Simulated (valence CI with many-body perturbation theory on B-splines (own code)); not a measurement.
Results of a calculation; reference values are marked as such.
**Tl⁵⁹⁺: what the settings do**

Method: configuration interaction combined with many-body perturbation theory (CI+MBPT): four valence electrons over a frozen Dirac-Fock core [Ar], a basis of 6 s, 6 p, 5 d, 5 f, 1 g functions for each j, with the one-electron correlation potential Σ1, the two-electron term Σ2, the three-electron term Σ3, Breit, model QED; selected CI, second order for the rest, scaled by the run's own slope (own B-spline code, finite nucleus).

The last digits are not significant, and no measured levels were compared; by estimate large intervals hold to a few tenths of a per cent, small ones and those within an open d or f shell to about a per cent. The list stops below the first excitations out of the core. Only levels of the ground parity were solved; by the run's estimate the other parity begins above the list, which can be wrong where configurations are misplaced.

The reference run has the lowest level (3d3/2^4) J=0 and an ionisation energy of 6240.91 eV. Its largest variational space holds 7845 state functions.

Levels are named by their leading jj configuration (3d3/2^4 stands for four electrons in 3d with j = 3/2), which in mixed levels can hold well under half, so a name can repeat and another be missing. Letters in brackets count levels of one name in rising energy.

Changed runs:
A. correlating orbitals by l 3 3 3 3 1 → 4 4 3 0 0
B. Davidson tolerance 2e-05 → 0.001; highest l with Σ1, explicit Σ2 and valence Breit (higher l get mean screening factors) 3 → 2
C. scale of Σ1 1 → 0; scale of Σ2 1 → 0; three-electron term on → off
D. factor on the speed of light 1 → 0.9 (bad on purpose)

Excitation energies of the reference run in cm⁻¹, and shifts in cm⁻¹:

```tsv
Level	Reference	A	B	C	D
(3d3/2^3 3d5/2) J=1	822396	-905	-214	-9134	+216654
(3d3/2^3 3d5/2) J=4	926650	-304	+104	-7911	+212214
(3d3/2^3 3d5/2) J=2	964054	+149	-12	-6314	+218364
(3d3/2^3 3d5/2) J=3	992546	+230	+103	-5774	+217199
(3d3/2^2 3d5/2^2) J=2 [a]	1721660	-911	-190	-15286	+430117
(3d3/2^2 3d5/2^2) J=0	1723030	-1075	-177	-12959	+433852
(3d3/2^2 3d5/2^2) J=4 [a]	1746360	-1105	-92	-16493	+430119
(3d3/2^2 3d5/2^2) J=3 [a]	1766480	-908	-145	-14462	+432343
(3d3/2^2 3d5/2^2) J=5	1794080	-856	+71	-16410	+426803
(3d3/2^2 3d5/2^2) J=6	1817700	-776	+200	-17400	
(3d3/2^2 3d5/2^2) J=1	1850230	-32	-46	-10938	
(3d3/2^2 3d5/2^2) J=3 [b]	1870330	+112	+72	-10704	
Ionisation energy (eV)	6240.91	-0.36	-0.06	-11.85	+20.62
```

A blank means that the level has no clear partner in that run.

Timing: 5 timed runs behind this took 18 to 28 s of wall time each (median 26 s), on one thread of Arm Neoverse N1. The hosts were shared with other jobs, which can slow a run.
